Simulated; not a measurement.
The zirconium ion Zr2+, configuration [Ar] 3d10 4s1.5 4p6 4d2 4f0.5 (fractional occupations, a model configuration).

All-electron calculation, scalar-relativistic Kohn-Sham, PBE, spin-unpolarised, spherical densities, finite nucleus; Fermi nuclear charge, rms radius 4.2694 fm. Program: a radial shooting solver on a logarithmic mesh with Libxc functionals.

Energy parts (hartree):
| part | energy |
|---|---|
| total | -3596.53300 |
| kinetic | 3697.95644 |
| electron-nucleus | -8632.33286 |
| Hartree | 1451.14860 |
| exchange-correlation | -113.30517 |

Orbitals (lengths in bohr, moments of r in powers of bohr; <r^-3> diverges for s and p1/2; r(90%) holds 90 % of the orbital's charge):
| orbital | occ. | eigenvalue (hartree) | <1/r> | <r^2> | <r^-3> | r(90%) |
|---|---|---|---|---|---|---|
| 1s | 2 | -655.8250 | 41.25 | 0.001853 | - | 0.0664 |
| 2s | 2 | -91.52938 | 9.250 | 0.03117 | - | 0.251 |
| 2p | 6 | -81.70601 | 9.013 | 0.02455 | 2154 | 0.231 |
| 3s | 2 | -15.63588 | 3.140 | 0.2409 | - | 0.678 |
| 3p | 6 | -12.43457 | 2.982 | 0.2487 | 346.4 | 0.700 |
| 3d | 10 | -7.18033 | 2.741 | 0.2472 | 45.08 | 0.727 |
| 4s | 1.5 | -2.71531 | 1.126 | 1.636 | - | 1.75 |
| 4p | 6 | -1.89324 | 0.9933 | 2.064 | 46.75 | 1.99 |
| 4d | 2 | -0.76576 | 0.6961 | 4.218 | 3.299 | 2.94 |
| 4f | 0.5 | -0.20692 | 0.1994 | 39.48 | 0.01683 | 8.78 |
| 5s | 0 | -0.66351 | 0.4221 | 10.61 | - | 4.43 |
| 5p | 0 | -0.49036 | 0.3502 | 15.27 | 6.335 | 5.35 |

The highest occupied level is 4f at -5.630 eV. The configuration is held as typed, so some empty levels lie below it. The density falls to 0.001 e/bohr^3 at r = 3.72 bohr. The electron density at the nucleus is 7.605e+04 e/bohr^3 (large components only). Summed over all electrons, <r^2> = 47.67 bohr^2, which gives a Langevin (diamagnetic) susceptibility term of -37.8 x 10^-6 cm^3/mol.

Time and hardware: the calculation behind this took 0.13 s of wall time on one thread (processor not recorded).
